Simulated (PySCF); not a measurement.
Cost of one run: shielding job, `C[Si](C)(C)O[SiH2]N`.

Method: GIAO PBE0/pcSseg-1 NMR shielding, non-relativistic, gas phase (PySCF 2.14.0, density-fitted response routines). Geometry: GFN2-xTB, NEB image 3 of 0 to 8. Work: shieldings, density fitting. The command runs a driver script over a list of jobs; the input below is this job's line of settings and its coordinates in Å.

Command:
```bash
OMP_NUM_THREADS=1 python probes_run.py task.json out
```

Input:
```
{"job": {"kind": "nmr", "xc": "PBE0", "basis": "pcSseg-1", "pop": false}, "charge": 0, "multiplicity": 1}
C     -0.978400    -0.072400     1.867800
Si    -0.799600    -0.131400    -0.027700
C     -1.091300     1.586000    -0.795900
C     -1.962000    -1.425400    -0.805600
O      0.724800    -0.614300    -0.349700
Si     2.293500    -0.395500    -0.685600
N      2.974400     0.620700     0.529400
H     -0.718400    -1.026900     2.314600
H     -0.320600     0.677500     2.296600
H     -1.992300     0.164500     2.172300
H     -0.403200     2.317800    -0.383300
H     -0.929800     1.558900    -1.869400
H     -2.100900     1.947700    -0.628300
H     -3.003400    -1.172800    -0.628100
H     -1.787000    -2.415900    -0.395200
H     -1.820300    -1.481900    -1.881200
H      2.420100     0.326000    -1.948800
H      2.812200    -1.765900    -0.738900
H      3.948500     0.864700     0.462200
H      2.728600     0.449200     1.491800
```

Hardware: one thread, Arm Neoverse V2 (aarch64), shared host with 96 logical CPUs at a one-minute load of 49. PySCF's memory limit was set to 1200 MB.

Q: How large is the basis?

A: 198 functions for 74 electrons, with 1070 fitting functions; the fitted three-index integrals, 1070 × 198 × 199/2 numbers of 8 bytes, come to 160 MiB.

Q: How long does the run take?

A: About 30 s. The SCF took 13 cycles.

Q: How much memory does it need at the peak?

A: About 0.91 GiB. Peak memory is the resident size of the whole Python process, interpreter and libraries included.

Q: At this speed, how long would 500 such jobs take on 8 cores, one job a core?

A: 500/8 gives 63 rounds of 30 s, about 32 min of wall time and 4.2 core-hours, if the jobs don't slow each other.

The SCF part of the output:
```
coarse grid: 16720 points
cycle   1  E = -830.4386478822  dE =  4.621e-01  |g| = 9.453e-01  |ddm| = 3.899e+00
cycle   2  E = -830.2621187195  dE =  1.765e-01  |g| = 1.344e+00  |ddm| = 1.788e+00
cycle   3  E = -830.6110935132  dE = -3.490e-01  |g| = 1.709e-01  |ddm| = 1.227e+00
cycle   4  E = -830.6167335731  dE = -5.640e-03  |g| = 3.845e-02  |ddm| = 1.446e-01
cycle   5  E = -830.6170289088  dE = -2.953e-04  |g| = 1.312e-02  |ddm| = 3.869e-02
cycle   6  E = -830.6170638751  dE = -3.497e-05  |g| = 2.813e-03  |ddm| = 1.234e-02
cycle   7  E = -830.6170654850  dE = -1.610e-06  |g| = 4.606e-04  |ddm| = 2.435e-03
final grid: 149512 points
cycle   8  E = -830.6635934199  dE = -2.446e-05  |g| = 1.174e-02  |ddm| = 2.163e-02
cycle   9  E = -830.6635663406  dE =  2.708e-05  |g| = 1.671e-02  |ddm| = 1.948e-02
cycle  10  E = -830.6636216925  dE = -5.535e-05  |g| = 1.693e-03  |ddm| = 1.196e-02
cycle  11  E = -830.6636222734  dE = -5.809e-07  |g| = 1.576e-04  |ddm| = 1.361e-03
cycle  12  E = -830.6636222773  dE = -3.962e-09  |g| = 6.869e-05  |ddm| = 1.808e-04
cycle  13  E = -830.6636222781  dE = -8.135e-10  |g| = 2.438e-05  |ddm| = 6.566e-05
converged SCF energy = -830.6636222781
```

On the final grid dE counts from the start density on that grid.

Other jobs ran on the host; a repeat could differ by tens of per cent or more.
